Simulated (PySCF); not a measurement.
Identify the unknown among the candidates.

All candidates are C8H11BO.

* UV, strongest line: among the 10 lowest singlet transitions: S6 at 6.01 eV (206 nm, f = 0.501) [TDDFT CAM-B3LYP/def2-SVPD]
* 13C NMR: chemical shifts (computed TMS as zero) by class: 195.8 (1 C), 159.8 (1 C), 157.7 (1 C), 144.1 (1 C), 135.7 (1 C), 126.3 (1 C), 54.5 (1 C), 9.1 (1 C) ppm [GIAO CAM-B3LYP/pcSseg-1]
* Polarisability: 121.7 au [CAM-B3LYP/def2-SVPD]
* Dipole: 2.41 D [CAM-B3LYP/def2-SVPD]
* Rotational structure: rotational constants A, B, C: 1.915, 1.141, 0.722 GHz [PBE0-D3(BJ)/def2-SVP]
* 1H NMR: chemical shifts (computed TMS as zero) by class: 7.90 (1 H), 7.84 (1 H), 7.22 (1 H), 6.96 (1 H), 6.66 (1 H), 3.76 (3 H), 1.02 (3 H) ppm [GIAO CAM-B3LYP/pcSseg-1]
* Triplet: lowest triplet excitation (Tamm–Dancoff): 2.61 eV [TDA CAM-B3LYP/def2-SVPD]

The electronic properties come from PySCF, for the isolated species, density fitting. Levels stand in brackets. Isolated species at its PBE0-D3(BJ)/def2-SVP geometry (one conformer only). Each NMR value is the plain mean over a class of atoms that symmetry, rotation or inversion makes alike.

Task: Which candidate is it?
A. `CCCC#CC#CBOC`
B. `CCOBc1ccccc1`
C. `C=CCB(C)c1ccco1`
D. `COC1=CC=CC=CB1C`
E. `c1coc(B2CCCC2)c1`

Result: D. It is `COC1=CC=CC=CB1C`. Numbering: `[CH3:1][O:2][C:3]1=[CH:4][CH:5]=[CH:6][CH:7]=[CH:8][B:9]1[CH3:10]`. 8 carbons fall into 8 classes; from least to most shielded: unsaturated ring carbon [C3] (195.8 ppm), unsaturated ring CH carbon [C7] (159.8 ppm), unsaturated ring CH carbon [C8] (157.7 ppm), unsaturated ring CH carbon [C5] (144.1 ppm), unsaturated ring CH carbon [C6] (135.7 ppm), unsaturated ring CH carbon [C4] (126.3 ppm), methoxy carbon [C1] (54.5 ppm), chain sp3 carbon bound to boron [C10] (9.1 ppm). Hydrogen classes from least to most shielded: 1 H on an unsaturated ring CH carbon, C7 (7.90 ppm), 1 H on an unsaturated ring CH carbon, C8 (7.84 ppm), 1 H on an unsaturated ring CH carbon, C5 (7.22 ppm), 1 H on an unsaturated ring CH carbon, C6 (6.96 ppm), 1 H on an unsaturated ring CH carbon, C4 (6.66 ppm), 3 H on a methoxy carbon, C1 (3.76 ppm, a mean of values up to 0.7 ppm apart in this geometry), 3 H on an sp3 carbon bound to boron, C10 (1.02 ppm). By its constants the optimised geometry is an asymmetric top.

The others, at the same levels:
- `C=CCB(C)c1ccco1` fails: its computed 13C shifts are 171.7 (1 C), 157.8 (1 C), 144.9 (1 C), 138.5 (1 C), 129.1 (1 C), 119.5 (1 C), 30.8 (1 C), 7.9 (1 C) ppm, 1H shifts are 7.70 (1 H), 7.55 (1 H), 6.64 (1 H), 5.88 (1 H), 5.34 (1 H), 5.21 (1 H), 2.52 (2 H), 0.90 (3 H) ppm and lowest triplet excitation (Tamm–Dancoff) is 3.37 eV (against 2.61 eV).
- `CCOBc1ccccc1` fails: it has 6 carbon classes against 8; its computed 13C shifts are 146.9 (2 C), 145.4 (1 C), 141.9 (1 C), 136.2 (2 C), 71.6 (1 C), 20.7 (1 C) ppm, 1H shifts are 8.01 (2 H), 7.52 (1 H), 7.44 (2 H), 5.42 (1 H), 4.26 (2 H), 1.36 (3 H) ppm and lowest triplet excitation (Tamm–Dancoff) is 3.82 eV (against 2.61 eV).
- `CCCC#CC#CBOC` fails: its computed 13C shifts are 102.5 (1 C), 92.1 (1 C), 85.7 (1 C), 72.3 (1 C), 62.6 (1 C), 26.2 (1 C), 23.5 (1 C), 15.7 (1 C) ppm, 1H shifts are 4.62 (1 H), 3.98 (3 H), 2.06 (2 H), 1.46 (2 H), 0.96 (3 H) ppm and lowest triplet excitation (Tamm–Dancoff) is 3.36 eV (against 2.61 eV).
- `c1coc(B2CCCC2)c1` fails: it has 6 carbon classes against 8; its computed 13C shifts are 170.0 (1 C), 158.1 (1 C), 138.7 (1 C), 119.1 (1 C), 30.1 (2 C), 26.8 (2 C) ppm, 1H shifts are 7.68 (1 H), 7.43 (1 H), 6.63 (1 H), 1.66 (4 H), 1.39 (4 H) ppm and lowest triplet excitation (Tamm–Dancoff) is 3.39 eV (against 2.61 eV).

Each candidate is one conformer, not necessarily the lowest. Dipoles, sizes and rotational constants follow the conformer. The torsions of the flexible species, by atom-mapped SMILES:
- `[CH3:1][O:2][C:3]1=[CH:4][CH:5]=[CH:6][CH:7]=[CH:8][B:9]1[CH3:10]`: C1–O2–C3–C4 0°
- `[CH2:1]=[CH:2][CH2:3][B:4]([CH3:5])[c:6]1[cH:7][cH:8][cH:9][o:10]1`: C1–C2–C3–B4 -91°, C2–C3–B4–C5 -83°, C3–B4–C6–C7 -174°
- `[CH3:1][CH2:2][O:3][BH:4][c:5]1[cH:6][cH:7][cH:8][cH:9][cH:10]1`: C1–C2–O3–B4 -107°, C2–O3–B4–C5 177°, O3–B4–C5–C6 180°
- `[CH3:1][CH2:2][CH2:3][C:4]#[C:5][C:6]#[C:7][BH:8][O:9][CH3:10]`: C1–C2–C3–C4 -179°, C7–B8–O9–C10 180°

The conformers of `c1coc(B2CCCC2)c1` aren't listed.

Wall-clock times with 21 atoms in the input: CAM-B3LYP/pcSseg-1 NMR shielding (5 runs), 53 to 69 s each; PBE0-D3(BJ)/def2-SVP geometry optimisation, 3.4 min; TDDFT CAM-B3LYP/def2-SVPD (5 runs), 4.8 to 9.5 min each. They ran on one thread of Arm Neoverse V1 or Arm Neoverse V2. The times give a sense of scale, and aren't a controlled comparison. The hosts were shared, so the times are rough.
